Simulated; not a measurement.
Am53+, 42 electrons, occupied as [Kr] 4d6.

Calculated with a radial shooting solver on a logarithmic mesh with Libxc functionals: scalar-relativistic Kohn-Sham, LB94 model potential, spin-polarised, spherical densities, finite nucleus; open shells are filled with parallel spins first (spin-orbit coupling, left out, can overturn this in heavy ions); Fermi nuclear charge, rms radius 5.9048 fm.

Energy parts (hartree):
| part | energy |
|---|---|
| kinetic | 34139.2861 |
| electron-nucleus | -67676.6300 |
| Hartree | 5618.0268 |
(The LB94 potential has no energy functional, so no total or exchange-correlation energy is given.)

Orbitals (lengths in bohr, moments of r in powers of bohr; r(max) is where P^2 peaks):
orbital  occ.  eigenvalue (hartree)  <1/r>    r(max)       <r^4>
1s up       1             -4724.769  130.1  0.007655   1.640e-07
1s down     1             -4724.778  130.1  0.007655   1.640e-07
2s up       1             -978.2989  30.71   0.04590  0.00002203
2s down     1             -978.2331  30.72   0.04590  0.00002202
2p up       3             -822.3545  25.22   0.03957  0.00002068
2p down     3             -822.3024  25.22   0.03957  0.00002067
3s up       1             -323.7350  11.40    0.1297   0.0007433
3s down     1             -323.6703  11.39    0.1298   0.0007441
3p up       3             -280.4770  9.875    0.1330   0.0008894
3p down     3             -280.4245  9.867    0.1331   0.0008900
3d up       5             -245.4791  9.123    0.1087   0.0006733
3d down     5             -245.3463  9.117    0.1087   0.0006744
4s up       1             -147.3673  5.387    0.2777     0.01139
4s down     1             -147.0627  5.398    0.2775     0.01136
4p up       3             -131.8133  4.803    0.2938     0.01444
4p down     3             -131.4805  4.810    0.2935     0.01443
4d up       5             -118.0037  4.460    0.2892     0.01502
4d down     1             -117.6949  4.470    0.2889     0.01499

The highest occupied level is 4d down at -3202.6 eV. The density falls to 0.001 e/bohr^3 at r = 0.83 bohr. The electron density at the nucleus is 8.763e+06 e/bohr^3 (large components only). For comparison, the ionisation energy in NIST's Atomic Spectra Database is 3178 eV (theoretical). In exact Kohn-Sham theory the highest level is minus the ionisation energy; the functional's error, spin-orbit coupling or QED terms that a run lacks, the filling of open shells and the uncertainty of a tabulated value can all part the two. Summed over all electrons, <r^2> = 1.811 bohr^2, which gives a Langevin (diamagnetic) susceptibility term of -1.43 x 10^-6 cm^3/mol.

The calculation behind this took 0.23 s of wall time on one thread (processor not recorded).
